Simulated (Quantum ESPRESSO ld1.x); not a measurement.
All-electron atom: the radon ion Rn53+ in [Ar] 3d10 4s2 4p3.

All-electron calculation, scalar-relativistic Kohn-Sham, LDA (Slater exchange, Perdew-Wang correlation), spin-polarised, spherical densities, point nucleus; open shells are filled with parallel spins first. Program: ld1.x of Quantum ESPRESSO 7.5.

Energy parts (Ry):
total: -42778.020
kinetic: 49679.477
electron-nucleus: -99568.142
Hartree: 7692.669
exchange-correlation: -582.024

Orbitals (lengths in bohr, moments of r in powers of bohr; <r^-3> diverges for s and p1/2; r(90%) holds 90 % of the orbital's charge):
| orbital | occ. | eigenvalue (Ry) | <r> | r(90%) | <r^-3> | <r^2> |
|---|---|---|---|---|---|---|
| 1s up | 1 | -7462.28 | 0.01504 | 0.0277 | - | 0.0003151 |
| 1s down | 1 | -7461.96 | 0.01504 | 0.0277 | - | 0.0003151 |
| 2s up | 1 | -1534.02 | 0.06316 | 0.0984 | - | 0.004737 |
| 2s down | 1 | -1533.83 | 0.06316 | 0.0984 | - | 0.004737 |
| 2p up | 3 | -1333.73 | 0.05790 | 0.0945 | 35960 | 0.004103 |
| 2p down | 3 | -1333.47 | 0.05790 | 0.0945 | 35950 | 0.004103 |
| 3s up | 1 | -528.330 | 0.1607 | 0.235 | - | 0.02952 |
| 3s down | 1 | -528.041 | 0.1606 | 0.235 | - | 0.02949 |
| 3p up | 3 | -471.257 | 0.1626 | 0.242 | 8852 | 0.03063 |
| 3p down | 3 | -470.935 | 0.1625 | 0.242 | 8856 | 0.03059 |
| 3d up | 5 | -418.818 | 0.1467 | 0.226 | 1046 | 0.02503 |
| 3d down | 5 | -418.527 | 0.1466 | 0.226 | 1047 | 0.02499 |
| 4s up | 1 | -255.879 | 0.3189 | 0.451 | - | 0.1144 |
| 4s down | 1 | -254.672 | 0.3188 | 0.451 | - | 0.1143 |
| 4p up | 3 | -234.406 | 0.3301 | 0.470 | 3070 | 0.1233 |
| 4p down | 0 | -233.195 | 0.3301 | 0.470 | 3073 | 0.1234 |
| 4d up | 0 | -213.598 | 0.3253 | 0.472 | 358.9 | 0.1210 |
| 4d down | 0 | -212.442 | 0.3252 | 0.472 | 360.0 | 0.1210 |
| 5s up | 0 | -150.340 | 0.5338 | 0.740 | - | 0.3189 |
| 5s down | 0 | -149.744 | 0.5354 | 0.742 | - | 0.3207 |

The highest occupied level is 4p up at -3189.3 eV. Summed over all electrons, <r^2> = 1.126 bohr^2, which gives a Langevin (diamagnetic) susceptibility term of -0.892 x 10^-6 cm^3/mol. Spin moment in Bohr magnetons: 3. For comparison, the ionisation energy in NIST's Atomic Spectra Database is 3149 eV (theoretical). In exact Kohn-Sham theory the highest level is minus the ionisation energy, but local and semilocal functionals leave it too shallow, through self-interaction and a potential that decays too fast; potentials with the right tail come closer.

Beside tabulated values, note that scalar-relativistic runs lack spin-orbit coupling.

Timing: the calculation behind this took 0.81 s (wall time) on one thread (processor not recorded).
